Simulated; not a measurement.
Species: the thorium ion Th+. Configuration: [Rn] 6d1 7s2.

Calculated with a radial shooting solver on a logarithmic mesh with Libxc functionals: Dirac Kohn-Sham, LDA (Slater exchange, Perdew-Wang correlation), spin-unpolarised, spherical densities, finite nucleus; open shells are shared between the two j in proportion to 2j + 1; Fermi nuclear charge, rms radius 5.7848 fm.

Energy parts (Ry):
| part | energy |
|---|---|
| total | -53016.9245 |
| kinetic | 64090.2390 |
| electron-nucleus | -136022.1635 |
| Hartree | 19806.0735 |
| exchange-correlation | -891.0735 |

Orbitals (lengths in bohr, moments of r in powers of bohr; r(max) is where P^2 peaks; r(90%) holds 90 % of the orbital's charge):
| orbital | occ. | eigenvalue (Ry) | r(max) | r(90%) | small-component weight |
|---|---|---|---|---|---|
| 1s1/2 | 2 | -8054.750 | 0.008460 | 0.0261 | 1.21e-01 |
| 2s1/2 | 2 | -1492.728 | 0.05024 | 0.0924 | 2.83e-02 |
| 2p1/2 | 2 | -1440.144 | 0.03602 | 0.0802 | 2.85e-02 |
| 2p3/2 | 4 | -1188.119 | 0.04470 | 0.0933 | 2.43e-02 |
| 3s1/2 | 2 | -374.4479 | 0.1417 | 0.225 | 9.70e-03 |
| 3p1/2 | 2 | -350.1877 | 0.1312 | 0.216 | 9.67e-03 |
| 3p3/2 | 4 | -292.4781 | 0.1485 | 0.241 | 8.43e-03 |
| 3d3/2 | 4 | -253.0724 | 0.1144 | 0.216 | 8.33e-03 |
| 3d5/2 | 6 | -241.2173 | 0.1190 | 0.223 | 8.01e-03 |
| 4s1/2 | 2 | -94.46421 | 0.3157 | 0.476 | 3.49e-03 |
| 4p1/2 | 2 | -83.55363 | 0.3117 | 0.479 | 3.39e-03 |
| 4p3/2 | 4 | -68.66085 | 0.3457 | 0.530 | 2.91e-03 |
| 4d3/2 | 4 | -51.00608 | 0.3338 | 0.541 | 2.71e-03 |
| 4d5/2 | 6 | -48.24993 | 0.3437 | 0.556 | 2.59e-03 |
| 4f5/2 | 6 | -25.06809 | 0.2938 | 0.572 | 2.25e-03 |
| 4f7/2 | 8 | -24.36531 | 0.2982 | 0.580 | 2.20e-03 |
| 5s1/2 | 2 | -21.25445 | 0.6607 | 0.987 | 1.10e-03 |
| 5p1/2 | 2 | -17.07948 | 0.6813 | 1.04 | 1.00e-03 |
| 5p3/2 | 4 | -13.64412 | 0.7537 | 1.15 | 8.44e-04 |
| 5d3/2 | 4 | -7.50645 | 0.8218 | 1.33 | 6.58e-04 |
| 5d5/2 | 6 | -7.00144 | 0.8461 | 1.37 | 6.23e-04 |
| 6s1/2 | 2 | -3.91534 | 1.412 | 2.17 | 2.71e-04 |
| 6p1/2 | 2 | -2.70066 | 1.541 | 2.45 | 2.18e-04 |
| 6p3/2 | 4 | -2.10862 | 1.727 | 2.77 | 1.73e-04 |
| 7s1/2 | 2 | -0.75489 | 3.340 | 5.28 | 4.84e-05 |
| 6d3/2 | 0.4 | -0.73880 | 2.310 | 4.19 | 8.14e-05 |
| 6d5/2 | 0.6 | -0.69200 | 2.402 | 4.36 | 7.49e-05 |
| 7p1/2 | 0 | -0.50167 | 3.960 | 6.34 | 3.37e-05 |
| 7p3/2 | 0 | -0.42384 | 4.442 | 7.04 | 2.80e-05 |
| 7d3/2 | 0 | -0.16793 | 6.891 | 11.4 | 1.36e-05 |
| 7d5/2 | 0 | -0.16122 | 7.118 | 11.8 | 1.30e-05 |

The highest occupied level is 6d5/2 at -9.415 eV. The density falls to 0.001 e/bohr^3 at r = 5.10 bohr. Summed over all electrons, <r^2> = 88.95 bohr^2, which gives a Langevin (diamagnetic) susceptibility term of -70.4 x 10^-6 cm^3/mol.

Time and hardware: the calculation behind this took 0.19 s on one thread (processor not recorded).
